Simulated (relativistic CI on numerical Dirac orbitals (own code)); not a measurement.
Level scheme of Ra11+

Computed by Dirac-Coulomb-Breit CI, orbitals from a KLI potential per configuration, model QED, unscaled Slater integrals (own radial code, finite nucleus).

CI space (outside the closed core [Kr] 4d10 4f14): 5s2 5p6 5d9, 5s2 5p6 5d8 6s, 5s2 5p6 5d8 5f, 5s2 5p5 5d10, 5s2 5p6 5d8 6p, 5s2 5p6 5d8 5g, 5s2 5p6 5d7 6s 6p, 5s2 5p6 5d7 5f 6s, 5s 5p6 5d10, 5s2 5p5 5d9 5f, 5s2 5p6 5d8 6d, 5s2 5p6 5d8 7s, 5s2 5p6 5d8 7p, 5s2 5p6 5d8 6f, 5s2 5p5 5d9 5g, 5s2 5p5 5d9 6s, 5s 5p6 5d9 5f, 5s2 5p6 5d7 5g 6p, 5s2 5p6 5d8 8p, 5s2 5p6 5d8 7f, 5s2 5p6 5d8 8f, 5s2 5p5 5d9 6d, 5s2 5p5 5d9 7s, 5s 5p6 5d8 6s 6p, 5s2 5p6 5d7 6s2, 5s2 5p6 5d6 5f 6s2, 5s2 5p6 5d6 6s2 6p, 5s2 5p6 5d6 5g 6s2. Double excitations out of closed p, d and f shells are left out; levels of such configurations are missing from the list, as are those of other unlisted configurations, and high levels can miss mixing partners.

The lowest level is 5s2 5p6 5d9 2D_5/2, with 100 % of that term; Hund's rules for 5s2 5p6 5d9 give 2D with J = 5/2, in agreement.

```
No.  Configuration  Term     J  E (cm⁻¹)    %     Next component (%)  Lifetime (s)
  1    5s2 5p6 5d9    2D   5/2         0  100                                     
  2    5s2 5p6 5d9    2D   3/2     48057  100                             5.59e-04
  3     5d8(3F) 6s    4F   9/2    417275   93                   7 2G      4.45e-05
  4     5d8(3F) 6s    2F   7/2    427923   52                  39 4F      1.82e-06
  5     5d8(1D) 6s    2D   5/2    434609   45                  44 4P      4.78e-06
  6     5d8(1D) 6s    2D   3/2    438588   53                  22 2P      2.17e-06
  7     5d8(3P) 6s    4P   1/2    462435   60                  31 2S      3.38e-06
  8     5d8(3F) 6s    4F   7/2    466566   60                  38 2F      1.90e-06
  9     5d8(3F) 6s    4F   5/2    466634   75                  17 2F      5.74e-06
 10     5d8(3P) 6s    4P   3/2    479491   63                  26 4F      9.59e-06
 11     5d8(3P) 6s    4P   5/2    481408   41                  40 2F      1.62e-06
 12     5d8(3P) 6s    2P   3/2    488814   55                  27 4P      1.16e-06
 13     5d8(1G) 6s    2G   9/2    491460   93                   7 4F      1.90e-06
 14     5d8(1G) 6s    2G   7/2    493111   88                  11 2F      2.07e-06
 15     5d8(3P) 6s    2P   1/2    494629   76                  21 4P      8.32e-07
 16     5d8(1D) 6s    2D   3/2    522474   44                  38 4F      1.98e-06
 17     5d8(3F) 6s    2F   5/2    525479   39                  37 2D      1.28e-06
 18     5d8(1S) 6s    2S   1/2    565031   66                  19 4P      1.16e-06
 19     5d8(3F) 6p   4D°   7/2    566104   54                 20 4F°      2.74e-10
 20     5d8(3F) 6p   2G°   9/2    570349   40                 30 4G°      2.89e-10
 21     5d8(1D) 6p   2D°   3/2    580088   32                 28 2P°      2.62e-10
 22     5d8(1D) 6p   2F°   5/2    582048   38                 26 2D°      2.77e-10
 23     5d8(1S) 6p   2P°   1/2    606121   50                 34 4D°      2.78e-10
 24     5d8(3F) 6p   4G°   7/2    613219   58                 18 2G°      2.02e-10
 25     5d8(3F) 6p   4F°   5/2    613544   36                 35 4D°      8.84e-11
 26     5d8(3P) 6p   4D°   3/2    623878   35                 21 4P°      1.51e-10
 27     5d8(3P) 6p   4P°   1/2    627644   58                 28 4D°      3.01e-10
 28     5d8(3P) 6p   2D°   5/2    628879   22                 21 4G°      4.50e-11
 29     5d8(1G) 6p   2H°   9/2    636398   74                 18 2G°      2.95e-10
 30     5d8(3P) 6p   4D°   3/2    637209   36                 24 2P°      3.54e-11
 31     5d8(1G) 6p   2F°   7/2    640058   56                 29 2G°      3.29e-11
 32     5d8(3F) 6p   4G°  11/2    650488   89                  9 2H°      7.29e-11
 33     5d8(3F) 6p   4F°   9/2    657311   60                 36 2G°      7.31e-11
 34     5d8(3F) 6p   2F°   7/2    658181   62                 28 4D°      1.79e-11
 35     5d8(3F) 6p   2D°   5/2    660598   66                 16 2F°      1.55e-11
 36     5d8(1D) 6p   2D°   5/2    666011   30                 29 2F°      2.47e-11
 37     5d8(1D) 6p   2D°   5/2    668396   40                 36 4G°      4.47e-11
 38     5d8(1D) 6p   2F°   7/2    672059   46                 33 4D°      6.45e-11
 39     5d8(1D) 6p   2D°   3/2    672994   37                 25 2P°      1.37e-11
 40     5d8(1D) 6p   2P°   1/2    673518   50                 23 2S°      7.35e-11
 41   5s2 5p5 5d10   2P°   3/2    676889   23  20 5s2 5p6 5d8 5f 2P°      2.60e-11
 42     5d8(3F) 5f   4F°   5/2    677142   32                 30 4D°      8.96e-10
 43     5d8(1D) 6p   2P°   3/2    678276   38                 22 4F°      2.86e-11
 44     5d8(3F) 5f   4F°   7/2    679371   52                 21 4D°      3.49e-10
 45     5d8(3F) 5f   4F°   9/2    685151   64                 21 4G°      2.97e-09
```

Energies count from the lowest computed level; ° marks odd parity; lifetimes are radiative, by E1, M1, E2, M2, E3 decay to levels of this space only. Percentages are summed over parent terms; the parents shown are those of the largest component, closed shells are left out there.

The mean weight of the leading LS term, summed over parents, in these 45 levels is 55 %, and that of the leading jj configuration (from the same eigenvectors) 89 %, so jj coupling describes them better and the LS labels are nominal.

At this charge transitions that keep the count of f electrons are usually good to a few per cent. Terms inside the open d or f shell come out 10 to 20 % too wide with unscaled integrals. Levels and lines within the n = 5 or 6 shells can be off by up to 10 % or somewhat more, and those that change n by about 2 %, since core polarisation is missing. Levels that differ in their count of f electrons can be misplaced by several ten thousand cm⁻¹, since the correlation energy of f electrons is missing or only estimated; rates across such gaps can be off by orders of magnitude.

LS names give the leading component of a level, which can be under half, so a name can repeat, a term be missing and a line seem to break the LS rules.

Time and hardware: the run behind this took 7.7 s (wall time) on one thread of Intel Xeon Platinum 8488C (Sapphire Rapids). The host was shared, so the time is rough.
